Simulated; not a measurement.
The numbers below are computed, except where a source is named.
Excited configurations of Cf I: one electron is placed in a higher orbital outside [Rn] 5f10 7s1. The ground configuration is [Rn] 5f10 7s2. Code: a radial shooting solver on a logarithmic mesh with Libxc functionals. Model: scalar-relativistic Kohn-Sham, BLYP, spin-polarised, spherical densities, point nucleus; open shells are filled with parallel spins first (spin-orbit coupling, left out, can overturn this in heavy ions). Excitation = E - E(ground); binding = E(ion) - E, where the ion is the core of charge +1; n* = 1/sqrt(2 binding) in atomic units, and the quantum defect is n - n*.

outer orbital	excitation (eV)	binding (eV)	quantum defect	<r> (bohr)
6d	2.721	3.629	4.064	3.968
7p	2.901	3.449	5.014	5.729
7d	4.964	1.386	3.867	12.15

The Delta-SCF ionisation energy is 6.350 eV (NIST Atomic Spectra Database: 6.282 eV, measured). Self-interaction in the functional shifts the binding energies and quantum defects, so they are the method's values and not measured ones. Open shells are spherical and high-spin; term and fine-structure splittings are not resolved. Spin-orbit splitting is averaged out at the scalar-relativistic level.

Cost: 5 timed runs behind this took 0.34 to 0.59 s of wall time each (median 0.35 s), on one thread (processor not recorded).
